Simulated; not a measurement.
Consider the atomization: `OB[NH][GaH2]` → B• + Ga• + 5 H• + N• + O•.

Isolated molecules relaxed with PBE0-D4/def2-TZVP; ΔE leaves out vibrations. CBS: MP2 limit from def2 TZ/QZ plus the TZ coupled-cluster correction, frozen cores. This one scheme is used for every species, atoms too. Functionals use def2-TZVPP. Open shells (•) are unrestricted, without spin–orbit coupling. Spin–orbit coupling would lower the free atoms: a little for B, O; clearly for Ga. Bonds to Ga are less sure, by a few kJ/mol each and by 10 to 20 or more in all where they break to atoms, as the def2 sets lack core-valence functions. Scalar relativity is left out up to krypton. Each species was taken in one conformer, which may not be the lowest. Close contacts that the SMILES don't draw, and that count in the energies: Ga···O 2.21 Å in `OB[NH][GaH2]`.

CCSD(T)/CBS gives +3109.5 kJ/mol.

Another level gave +3072.9 kJ/mol. Which?
A. PBE0/def2-TZVPP
B. r2SCAN0/def2-TZVPP
C. CCSD/def2-TZVPP
D. r2SCAN0-D4/def2-TZVPP

A. PBE0 3072.9, r2SCAN0 3057.0, r2SCAN0-D4 3061.6, CCSD/def2-TZVPP 2991.7 kJ/mol.

Largest T1 diagnostic among the species: 0.014.

From PBE to PBE0 (25 % exact exchange), in def2-TZVPP and without D4, ΔE moves by −51.8 kJ/mol: exact exchange takes away binding that semilocal exchange gives to molecules. At CCSD(T), def2-SVP lies −172.2 kJ/mol from the extrapolated value and def2-TZVPP −72.3 kJ/mol: correlation converges slowly with the basis, and small sets miss more of it in the bonded molecule than in its fragments.

For atomizations the MP2-based limit and the directly extrapolated one differ by several kJ/mol either way, and by 10 to 25 for some Ge, Se and Sn compounds, so smaller differences from it don't rank the levels.

Wall times of runs on species here (9 atoms): PBE0-D4/def2-TZVPP single point, 4 s; CCSD(T)/def2-SVP single point, 6.5 s; r2SCAN0-D4/def2-TZVPP single point, 7.5 s; PBE0-D4/def2-TZVP relaxation, 38 s; CCSD(T)/def2-TZVPP single point, 2.2 min; PBE0-D4/def2-TZVP vibrational analysis, 2.4 min. They ran on 2 threads of Arm Neoverse V2. The hosts were shared, so the times are rough. The program was a development build.
